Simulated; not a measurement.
I IV, configuration [Kr] 4d10 5p2 6s2 (not the ground configuration). All-electron calculation, scalar-relativistic Kohn-Sham, PW91, spin-polarised, spherical densities, finite nucleus; open shells are filled with parallel spins first (spin-orbit coupling, left out, can overturn this in heavy ions); Fermi nuclear charge, rms radius 4.75 fm. Program: a radial shooting solver on a logarithmic mesh with Libxc functionals.

X-ray form factor f0, the Fourier transform of the density (f0(0) = 50):

sin(theta)/lambda (1/angstrom)  f0 (electrons)
0.05                                    49.048
0.1                                     46.792
0.15                                    44.249
0.2                                     41.839
0.25                                    39.474
0.3                                     37.054
0.4                                     32.286
0.5                                     28.142
0.6                                     24.795
0.8                                     20.161
1                                       17.278
1.25                                    14.556
1.5                                     12.099
2                                        8.219

Timing: the calculation behind this took 0.44 s (wall time) on one thread (processor not recorded).
